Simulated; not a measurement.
Results of a calculation; reference values are marked as such.
Task: Species: Ra III. Configuration: [Rn]. Code: a radial shooting solver on a logarithmic mesh with Libxc functionals. Model: scalar-relativistic Kohn-Sham, BP86, spin-unpolarised, spherical densities, point nucleus. Some entries of the table are withheld. Estimate them.

orbital  occ.  eigenvalue (hartree)  <r> (bohr)  r(max) (bohr)
1s          2             -3831.776     0.01455       0.008770
2s          2             -704.5501     0.06116        0.05161
2p          6             -593.4184     0.05639        0.04363
3s          2             -175.1168         (1)            (2)
3p          6             -143.9117      0.1611         0.1476
3d         10             -115.0459      0.1463         0.1204
4s          2             -43.31167      0.3437         0.3258
4p          6             -33.10668      0.3687         0.3463
4d         10             -22.23033      0.3842         0.3502
4f         14                   (3)      0.3877         0.3080
5s          2              -9.37239      0.7312         0.6883
5p          6              -6.32643      0.8254         0.7650
5d         10              -3.00197      0.9955         0.8810
6s          2                   (4)       1.668          1.516
6p          6                   (5)       2.058          1.827

Result: 
(1) 3s <r> (bohr): 0.1578
(2) 3s r(max) (bohr): 0.1458
(3) 4f eigenvalue (hartree): -10.47773
(4) 6s eigenvalue (hartree): -1.74113
(5) 6p eigenvalue (hartree): -1.05736

The calculation behind this needed 0.23 s on one thread (processor not recorded).
